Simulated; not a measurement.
Abstraction of F: C3H6F2 + C2HF2Si → C3H6F + C2HF3Si

Species: C3H6F2 `CC(F)CF`, singlet; C2HF2Si `C#C[Si](F)F`, doublet; C3H6F `C[CH]CF`, doublet; C2HF3Si `C#C[Si](F)(F)F`, singlet. A radical takes F: the energy is the difference in strength between the C–F bond broken and the Si–F bond made.

Shapes, held fixed at every level: PBE0-D4/def2-TZVP. Flexible molecules stand in one conformer, not always the lowest. Programs: an electronic-structure code. The zero-point and thermal change to 298 K, harmonic and unscaled (PBE0-D4/def2-TZVP), is -6.8 kJ/mol.

```csv
level,kind,ΔH(298 K) (kJ/mol),less CCSD(T)/CBS estimate,core time (sum over the molecules)
MP2/def2-SVP,perturbation theory,-197.6,+20.8,–
SPW92/def2-TZVPP,LDA,-181.5,+36.9,15 s
B3LYP-D4/def2-TZVPP,global hybrid,-210.3,+8.1,44 s
r2SCAN0-D4/def2-TZVPP,global hybrid,-220.8,-2.4,59 s
B2PLYP/def2-TZVPP,double hybrid,-214.2,+4.2,54 s
CCSD(T)/def2-SVP,coupled cluster or CI,-192.1,+26.3,67 s
CCSD/def2-SVP,coupled cluster or CI,-196.5,+21.9,–
CCSD(T)/CBS estimate,coupled cluster or CI,-218.4,0.0,31 min
```

The highest level, CCSD(T)/CBS estimate, gives ΔH(298 K) = -218.4 kJ/mol; the levels span -220.8 to -181.5. The column of differences is taken from that level and isn't an error. No measured value is set beside it here. Open shells run unrestricted. The CBS estimate extrapolates MP2 from def2-TZVPP and def2-QZVPP and adds CCSD(T) − MP2 in the triple-zeta set, cores frozen. Core time is wall time times threads, on shared x86 and Arm servers, and rough.

Time and hardware: 24 of the runs behind this (inputs of 6 to 11 atoms) took 0.75 to 93 s of wall time each (median 3.5 s), on 4 threads of Arm Neoverse V1 (where recorded). Of these: B3LYP-D4/def2-TZVPP single point (4 runs), 1.9 to 3.4 s each; PBE0-D4/def2-TZVP vibrational analysis (4 runs), 46 to 93 s each. Each time covers all that its run computed. Some hosts were shared, and the program was a development build.
